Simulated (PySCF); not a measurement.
(H2In-mu-SMe)2, C₂H₁₀In₂S₂.
Cartesian coordinates in Å at the PBE0-D3(BJ)/def2-SVP level; atoms count from 1:
```
atom  x, y, z in Å
In1    1.4155   -1.0980    0.2002
H2     1.3511   -1.9981    1.6673
H3     2.5441   -1.0245   -1.0990
S4    -0.9770   -1.3906   -0.7900
C5    -1.8222   -2.2670    0.5697
In6   -1.4256    1.0892   -0.1406
H7    -2.5074    0.9734    1.1939
H8    -1.4088    2.0350   -1.5807
S9     0.9934    1.4044    0.7774
C10    1.8214    2.2652   -0.6055
H11   -2.9071   -2.1546    0.4420
H12   -1.5308   -1.8768    1.5538
H13   -1.5634   -3.3323    0.5111
H14    1.1196    2.4552   -1.4289
H15    2.6607    1.6624   -0.9772
H16    2.2021    3.2230   -0.2272
```

The closed-shell ground state was solved at several levels (PySCF, density fitting, gas phase). Atoms past krypton carry effective core potentials; spin–orbit coupling is left out.

| level | basis functions | total energy (Eh) | HOMO (eV) | LUMO (eV) | gap (eV) | dipole (D) |
| --- | --- | --- | --- | --- | --- | --- |
| PBE0/def2-SVPD | 238 | -1258.2536 | -7.22 | -0.79 | 6.43 | 0.12 |
| PBE0/pcSseg-1 (def2-TZVP on In) | 232 | -1258.5149 | -7.23 | -0.75 | 6.48 | 0.10 |

Question: Estimate the row for wB97X-D/pcSseg-1 (def2-TZVP on In), a basis of 232 functions; the other rows only guide the guess.

Answer: Total energy -1258.9931 Eh, HOMO -9.02 eV, LUMO 0.75 eV, gap 9.77 eV, dipole 0.10 D.

Question: Over all these levels, which gives the widest orbital gap and which the narrowest?

Answer: wB97X-D/pcSseg-1 (def2-TZVP on In) (range-separated hybrid) has the widest, 9.77 eV, and PBE0/def2-SVPD (global hybrid, 25 % exact exchange) the narrowest, 6.43 eV. Functional and basis both differ between the two, so the spread mixes both effects.

Question: How far do the dipole and the HOMO energy spread over the levels?

Answer: The dipole runs from 0.10 to 0.12 D (mean 0.11 D) and the HOMO from -9.02 to -7.22 eV.

One conformer stands for the species.

Note: wB97X-D ran without an empirical dispersion term, which enters the total energy and its gradient alone.

Wall times with 16 atoms in the input: PBE0/pcSseg-1 In:def2-TZVP NMR shielding, 2.2 min; wB97X-D/pcSseg-1 In:def2-TZVP NMR shielding, 2.2 min; TDDFT PBE0/def2-SVPD, 9.3 min. They ran on one thread of AMD EPYC. This isn't a like-for-like benchmark. The hosts were shared with other jobs, which can slow a run.
